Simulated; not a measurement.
Consider the ligand exchange at the Si–N bond: `[AlH2][NH][SiH2][GeH3]` + CH₃OH → `CO[SiH2][GeH3]` + `[NH2][AlH2]`.

Computed with an electronic-structure code on PBE0-D4/def2-TZVP structures; ΔE is electronic, products minus reactants. CCSD(T)/CBS adds triple-zeta CCSD(T) − MP2 to the extrapolated MP2 energy (def2 sets, frozen cores). This one scheme is used for every species. Functionals use def2-TZVPP. For Ge outer-core shells are correlated without core-valence functions, which leaves a few kJ/mol of doubt a bond. Scalar relativity is left out up to krypton. One conformer a species, not always the lowest.

`[AlH2][NH][SiH2][GeH3]`:

Cartesian coordinates in Å:
```
Al 0.540 1.187 -2.309
N 0.286 1.071 -0.548
Si -0.882 0.143 0.328
Ge 0.146 -1.456 1.767
H 1.722 2.110 -2.815
H -0.426 0.363 -3.250
H 0.922 1.603 0.034
H -1.724 -0.561 -0.675
H -1.772 1.005 1.160
H 1.112 -0.759 2.745
H 0.966 -2.479 0.959
H -0.890 -2.228 2.604
```

CH₃OH:

```xyz
6

C     0.011    0.239   -0.264
O     0.244   -0.991    0.382
H     0.450    0.165   -1.259
H     0.486    1.080    0.256
H    -1.058    0.456   -0.378
H    -0.133   -0.949    1.263
```

`CO[SiH2][GeH3]`:

```xyz
12

C    -0.529   -0.585    1.837
O    -0.004    0.636    1.370
Si    0.922    0.748    0.014
Ge   -0.259    0.084   -1.953
H    -1.057   -0.393    2.772
H    -1.239   -1.018    1.122
H     0.263   -1.318    2.027
H     1.331    2.170   -0.084
H     2.136   -0.111    0.140
H    -0.701   -1.390   -1.883
H     0.653    0.236   -3.184
H    -1.516    0.942   -2.177
```

`[NH2][AlH2]`:

Cartesian coordinates in Å:
```
N 0.152 0.855 -0.356
Al -0.134 -0.755 0.314
H 1.059 1.272 -0.484
H -0.569 1.487 -0.664
H 1.125 -1.611 0.747
H -1.633 -1.247 0.442
```

| level | ΔE (kJ/mol) | difference from CCSD(T)/CBS |
| --- | --- | --- |
| BLYP-D4 | -36.4 | -4.4 |
| r2SCANh-D4 | -34.1 | -2.1 |
| ωB97M-V | -34.1 | -2.1 |
| B2PLYP | -36.1 | -4.1 |
| LC-ωPBE | -32.7 | -0.7 |
| MP2/def2-SVP | -27.8 | 4.2 |
| CCSD/def2-SVP | -27.9 | 4.1 |
| MP2/def2-TZVPP | -31.9 | 0.1 |
| SCS-MP2/def2-QZVPP | -33.7 | -1.7 |
| CCSD/CBS(def2) | -32.9 | -0.9 |
| CCSD(T)/CBS | -32.0 | 0 |

Question: What do rigid-rotor, harmonic-oscillator terms from PBE0-D4/def2-TZVP frequencies (298.15 K, 1 bar) make of the CCSD(T)/CBS value? (Estimate.)

Answer: The calculation gave: ΔZPE = -0.6 kJ/mol, ΔH = -32.6 kJ/mol, ΔS = -1 J/(mol·K), ΔG = -32.4 kJ/mol. Modes under 50 cm⁻¹ make the entropy rough.

Largest T1 diagnostic among the species: 0.012.

In def2-TZVPP, CCSD(T) changes the Hartree–Fock value by +6.8 kJ/mol (the triples alone add +1.0 kJ/mol) and MP2 changes it by +6.6 kJ/mol. Leaving LDA and LC-ωPBE aside and taking each functional with its dispersion term where it has one, the values, not all of them listed here, spread over 8.9 kJ/mol, from CAM-B3LYP-D4 to HSE06-D4.

CCSD(T)/CBS has its own doubt, a few kJ/mol and more with outer-core shells, so smaller differences from it don't rank the levels.

Wall times of runs on species here (6 to 12 atoms): BLYP-D4/def2-TZVPP single point (4 runs), 1.2 to 2.6 s each on 2 to 4 threads; LC-wPBE/def2-TZVPP single point (3 runs), 2 to 3.4 s each on 2 to 4 threads; B3LYP-D4/def2-TZVPP single point (4 runs), 1.6 to 6 s each on 2 to 4 threads; wB97M-V/def2-TZVPP single point (4 runs), 5 to 14 s each on 2 to 4 threads; MP2/def2-QZVPP single point (2 runs), 25 to 29 s each on 4 threads; PBE0-D4/def2-TZVP vibrational analysis (4 runs), 29 s to 3.2 min each on 2 to 4 threads. They ran on Arm Neoverse V1 or Intel Xeon Platinum 8488C (where recorded). Some hosts were shared, so the times are rough. The program was a development build.
